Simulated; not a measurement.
Question: Charge is removed step by step from the 5d down level of the lead ion Pb2+, starting from [Xe] 4f14 5d(up 5, down 5) 6s2. Calculated with a radial shooting solver on a logarithmic mesh with Libxc functionals: scalar-relativistic Kohn-Sham, LDA (Slater exchange, Perdew-Wang correlation), spin-polarised, spherical densities, finite nucleus; Fermi nuclear charge, rms radius 5.5012 fm. At the starting occupation the eigenvalue is -38.081 eV. Estimate the energy to remove one whole electron from this level, the eigenvalue at the end, and how far E(n) bends from a straight line.

Answer: Delta-SCF 45.274 eV; final eigenvalue -52.663 eV; the deviation from the straight line is -1.822 eV at 0.5 electron removed, the largest on the grid computed. Slater's transition state (half an electron removed) gives 45.250 eV. Integrating minus the eigenvalue over the occupation (Janak's theorem) gives 45.291 eV. In this scalar-relativistic scheme the density is built from large components alone, so the theorem holds only approximately. The mean slope of the eigenvalue, de/dn, is 14.6 eV per electron.

Run times: 11 timed runs behind this took 0.35 to 0.36 s of wall time each (median 0.35 s), on one thread (processor not recorded).
